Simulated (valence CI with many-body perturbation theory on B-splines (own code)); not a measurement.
Level structure of Fr LIV

Method: relativistic CI+MBPT: six valence electrons over a frozen Dirac-Fock core [Ar] 3d10, radial functions for each j: 9 s, 9 p, 8 d, 6 f, 3 g, 1 h, with the one-electron correlation potential Σ1, the two-electron term Σ2, the three-electron term Σ3, Breit, model QED; selected CI, second order for the rest, scaled by the run's own slope (own B-spline code, finite nucleus).

The last digits are not significant, and no measured levels were compared; by estimate large intervals hold to a few tenths of a per cent, small ones and those within an open d or f shell to about a per cent. Among the levels kept, up to 620 cm⁻¹ of a level comes from second order outside the variational space, and about a tenth of that is noise between levels of different J, which matters for small intervals.

Levels 1 to 44 of 44, with energies above the lowest level, (4s^2 4p1/2^2 4p3/2^2) J=2. "Leading %" is the weight of the configuration and term that name the level; weights of strongly mixed levels are sums over their largest components and can fall short, and the name can then belong to a minority configuration. In the jj column 3d3/2^4 stands for four electrons in 3d with j = 3/2. Lifetimes count E1, E2, E3, M1 and M2 decay at the calculated energies, and are blank where another channel may lead or the interval is too uncertain; long ones can be off by a factor of two.

| No. | Configuration | Term | J | E (Ry) | Leading % | g | Lifetime | Leading jj |
| --- | --- | --- | --- | --- | --- | --- | --- | --- |
| 1 | 4s2 4p4 | 3P | 2 | 0.000 | 68 | 1.335 |  | 4s^2 4p1/2^2 4p3/2^2 (99 %) |
| 2 | 4s2 4p4 | 1S | 0 | 0.827 | 64 |  | 124 ms | 4s^2 4p1/2^2 4p3/2^2 (99 %) |
| 3 | 4s2 4p3 4d | 3D° | 2 | 14.758 | 32 | 1.046 | 45.3 ps | 4s^2 4p1/2^2 4p3/2 4d3/2 (99 %) |
| 4 | 4s2 4p3 4d | 3P° | 0 | 15.036 | 62 |  | 371 ms | 4s^2 4p1/2^2 4p3/2 4d3/2 (99 %) |
| 5 | 4s2 4p3 4d | 3D° | 1 | 15.096 | 33 | 1.110 | 19.5 ps | 4s^2 4p1/2^2 4p3/2 4d3/2 (98 %) |
| 6 | 4s2 4p3 4d | 3F° | 3 | 15.136 | 28 | 1.091 | 278 ps | 4s^2 4p1/2^2 4p3/2 4d3/2 (97 %) |
| 7 | 4s2 4p4 | 3P | 1 | 16.406 | 99 | 1.495 | 8.22 ns | 4s^2 4p1/2 4p3/2^3 (99 %) |
| 8 | 4s2 4p4 | 1D | 2 | 16.810 | 68 | 1.151 | 15.7 ns | 4s^2 4p1/2 4p3/2^3 (99 %) |
| 9 | 4s2 4p3 4d | 3F° | 4 | 18.364 | 50 | 1.254 | 1.84 μs | 4s^2 4p1/2^2 4p3/2 4d5/2 (99 %) |
| 10 | 4s2 4p3 4d | 3D° | 2 | 18.705 | 33 | 1.240 | 3.48 ps | 4s^2 4p1/2^2 4p3/2 4d5/2 (97 %) |
| 11 | 4s2 4p3 4d | 3D° | 3 | 19.677 | 42 | 1.205 | 996 fs | 4s^2 4p1/2^2 4p3/2 4d5/2 (96 %) |
| 12 | 4s2 4p3 4d | 3D° | 1 | 20.043 | 35 | 1.055 | 1.61 ps | 4s^2 4p1/2^2 4p3/2 4d5/2 (98 %) |
| 13 | 4s 4p5 | 3P° | 2 | 26.633 | 92 | 1.481 | 857 fs | 4s 4p1/2^2 4p3/2^3 (92 %) |
| 14 | 4s 4p5 | 1P° | 1 | 27.788 | 52 | 1.176 | 470 fs | 4s 4p1/2^2 4p3/2^3 (86 %) |
| 15 | 4s2 4p2 4d2 | 3F | 2 | 29.803 | 40 | 0.763 | 15.5 ps | 4s^2 4p1/2^2 4d3/2^2 (98 %) |
| 16 | 4s2 4p2 4d2 | 3P | 0 | 30.656 | 58 |  | 11.8 ps | 4s^2 4p1/2^2 4d3/2^2 (98 %) |
| 17 | 4s2 4p3 4d | 3F° | 2 | 30.742 | 44 | 1.032 | 66.8 ps | 4s^2 4p1/2 4p3/2^2 4d3/2 (98 %) |
| 18 | 4s2 4p3 4d | 3D° | 1 | 30.748 | 44 | 1.004 | 5.03 ps | 4s^2 4p1/2 4p3/2^2 4d3/2 (97 %) |
| 19 | 4s2 4p3 4d | 5D° | 0 | 30.803 | 53 |  | 24.9 ps | 4s^2 4p1/2 4p3/2^2 4d3/2 (98 %) |
| 20 | 4s2 4p3 4d | 3G° | 3 | 31.103 | 33 | 1.076 | 17.2 ps | 4s^2 4p1/2 4p3/2^2 4d3/2 (97 %) |
| 21 | 4s2 4p3 4d | 3G° | 4 | 31.461 | 50 | 1.049 | 42.6 ns | 4s^2 4p1/2 4p3/2^2 4d3/2 (99 %) |
| 22 | 4s2 4p3 4d | 3F° | 2 | 31.988 | 66 | 0.810 | 4.08 ps | 4s^2 4p1/2 4p3/2^2 4d3/2 (97 %) |
| 23 | 4s2 4p3 4d | 3D° | 3 | 32.771 | 41 | 1.184 | 226 fs | 4s^2 4p1/2 4p3/2^2 4d3/2 (96 %) |
| 24 | 4s2 4p3 4d | 3P° | 2 | 32.893 | 35 | 1.258 | 197 fs | 4s^2 4p1/2 4p3/2^2 4d3/2 (93 %) |
| 25 | 4s2 4p3 4d | 3S° | 1 | 33.022 | 36 | 1.528 | 170 fs | 4s^2 4p1/2 4p3/2^2 4d3/2 (91 %) |
| 26 | 4s2 4p4 | 3P | 0 | 33.539 | 64 |  | 2.29 ns | 4s^2 4p3/2^4 (98 %) |
| 27 | 4s2 4p2 4d2 | 3F | 3 | 33.658 | 30 | 1.076 | 2.69 ps | 4s^2 4p1/2^2 4d3/2 4d5/2 (93 %) |
| 28 | 4s2 4p3 4d | 3D° | 1 | 33.690 | 45 | 0.861 | 196 fs | 4s^2 4p1/2 4p3/2^2 4d3/2 (93 %) |
| 29 | 4s2 4p2 4d2 | 1G | 4 | 33.929 | 20 | 1.045 | 4.60 ps | 4s^2 4p1/2^2 4d3/2 4d5/2 (82 %) |
| 30 | 4s2 4p2 4d2 | 3P | 2 | 34.033 | 20 | 1.151 | 2.15 ps | 4s^2 4p1/2^2 4d3/2 4d5/2 (93 %) |
| 31 | 4s2 4p3 4d | 3D° | 3 | 34.206 | 53 | 1.307 | 31.7 ps | 4s^2 4p1/2 4p3/2^2 4d5/2 (98 %) |
| 32 | 4s2 4p3 4d | 5D° | 4 | 34.222 | 52 | 1.301 | 10.4 ns | 4s^2 4p1/2 4p3/2^2 4d5/2 (99 %) |
| 33 | 4s2 4p2 4d2 | 3P | 1 | 34.258 | 36 | 1.516 | 1.80 ps | 4s^2 4p1/2^2 4d3/2 4d5/2 (97 %) |
| 34 | 4s2 4p3 4d | 3F° | 4 | 34.761 | 70 | 1.178 | 38.8 ns | 4s^2 4p1/2 4p3/2^2 4d5/2 (99 %) |
| 35 | 4s2 4p3 4d | 3G° | 5 | 34.908 | 99 | 1.193 | 41.6 ns | 4s^2 4p1/2 4p3/2^2 4d5/2 (99 %) |
| 36 | 4s2 4p3 4d | 3D° | 1 | 34.925 | 43 | 0.923 | 4.26 ps | 4s^2 4p1/2 4p3/2^2 4d5/2 (95 %) |
| 37 | 4s2 4p3 4d | 1S° | 0 | 34.985 | 52 |  | 5.60 ps | 4s^2 4p1/2 4p3/2^2 4d5/2 (96 %) |
| 38 | 4s2 4p3 4f | 3F | 3 | 35.442 | 30 | 0.979 | 1.95 ps | 4s^2 4p1/2^2 4p3/2 4f5/2 (91 %) |
| 39 | 4s2 4p3 4d | 3D° | 2 | 35.637 | 43 | 1.283 | 68.0 ps | 4s^2 4p1/2 4p3/2^2 4d5/2 (99 %) |
| 40 | 4s2 4p3 4f | 3F | 2 | 35.774 | 35 | 0.929 | 2.13 ps | 4s^2 4p1/2^2 4p3/2 4f5/2 (93 %) |
| 41 | 4s2 4p3 4d | 1F° | 3 | 35.944 | 36 | 1.118 | 810 ps | 4s^2 4p1/2 4p3/2^2 4d5/2 (99 %) |
| 42 | 4s2 4p3 4f | 3D | 1 | 35.949 | 56 | 0.474 | 2.37 ps | 4s^2 4p1/2^2 4p3/2 4f5/2 (97 %) |
| 43 | 4s2 4p3 4f | 3G | 4 | 36.082 | 25 | 1.129 | 1.55 ps | 4s^2 4p1/2^2 4p3/2 4f5/2 (58 %) |
| 44 | 4s2 4p3 4d | 3D° | 2 | 36.311 | 45 | 1.093 | 956 fs | 4s^2 4p1/2 4p3/2^2 4d5/2 (96 %) |

The ionisation energy to 4s2 4p3 2P°_3/2 of the next ion comes out as 3191.5 eV (NIST: 3190 ± 5 eV (theoretical)). All 44 levels together are meant to be complete up to 36.322 Ry.

Time and hardware: the calculation behind this took 14 min on one thread of Intel Xeon at 2.3 GHz. The host was shared, so the time is rough.
